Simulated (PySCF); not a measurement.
## Radial density of At⁺ (astatine, charge +1)

LC-wPBE, [Xe] 4f14 5d10 6s2 6p4, high-spin 3P determinant. Calculation: PySCF 2.14, in x2c-TZVPPall with one added diffuse shell each of s, p, d, f type (12s8p7d4f, 99 functions); the spin-free X2C one-electron Hamiltonian (Gaussian nucleus).

```
r (bohr)  4πr²ρ (e/bohr)  4πr²(ρα − ρβ)
  0.0120           119.6         0.0066
  0.0202           105.5         0.0194
  0.0340           143.4         0.0268
  0.0573           153.6        -0.0007
  0.0963           132.4         0.0239
   0.162           136.0         0.0154
   0.273           95.04         0.0756
   0.458           71.37        -0.0009
   0.771           29.70         0.1930
    1.30           12.12         0.1637
    2.18           3.914         1.1394
    3.67          0.5923         0.2542
    6.17         0.01104         0.0042
```

Densities and radii are taken from the X2C orbitals without a picture-change correction, which distorts them close to the nucleus.

Spin-orbit coupling is strong in this species (close to jj coupling), so the high-spin LS determinant is a model state, not a physical level.

Time and hardware: the PySCF run behind this needed 13 s of wall time on one thread of Arm Neoverse V2. The host was shared with other jobs. Work shared with other runs, such as the integrals, isn't counted.
